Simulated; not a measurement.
Results of a calculation; reference values are marked as such.
Species: Ar+. Configuration: [Ne] 3s2 3p3 3d2 (not the ground configuration).

Code: a radial shooting solver on a logarithmic mesh with Libxc functionals. Model: non-relativistic Kohn-Sham, r2SCAN, spin-polarised, spherical densities, point nucleus; open shells are filled with parallel spins first; meta-GGA in the generalised Kohn-Sham scheme.

Energy parts (hartree):
part                       energy
total                  -525.70378
kinetic                 525.16326
electron-nucleus      -1239.92366
Hartree                 219.41275
exchange-correlation    -30.35614

Orbitals (lengths in bohr, moments of r in powers of bohr; r(max) is where P^2 peaks):
| orbital | occ. | eigenvalue (hartree) | <r^4> | r(max) | <r> |
|---|---|---|---|---|---|
| 1s up | 1 | -115.6007 | 0.0002571 | 0.05655 | 0.08621 |
| 1s down | 1 | -115.5668 | 0.0002568 | 0.05655 | 0.08619 |
| 2s up | 1 | -11.80984 | 0.07449 | 0.3396 | 0.4143 |
| 2s down | 1 | -11.78041 | 0.07335 | 0.3398 | 0.4139 |
| 2p up | 3 | -9.35875 | 0.06538 | 0.2811 | 0.3760 |
| 2p down | 3 | -9.31128 | 0.06414 | 0.2816 | 0.3756 |
| 3s up | 1 | -1.63459 | 6.915 | 1.156 | 1.343 |
| 3s down | 1 | -1.36562 | 7.491 | 1.156 | 1.360 |
| 3p up | 3 | -1.06325 | 11.37 | 1.234 | 1.482 |
| 3p down | 0 | -0.80600 | 12.52 | 1.239 | 1.509 |
| 3d up | 2 | -0.27749 | 85.07 | 1.524 | 2.193 |

The highest occupied level is 3d up at -7.551 eV. The configuration is held as typed, so some empty levels lie below it. Virial ratio -V/T = 2.00103. Summed over all electrons, <r^2> = 25.61 bohr^2, which gives a Langevin (diamagnetic) susceptibility term of -20.3 x 10^-6 cm^3/mol.

Timing: the calculation behind this took 0.14 s on one thread (processor not recorded).
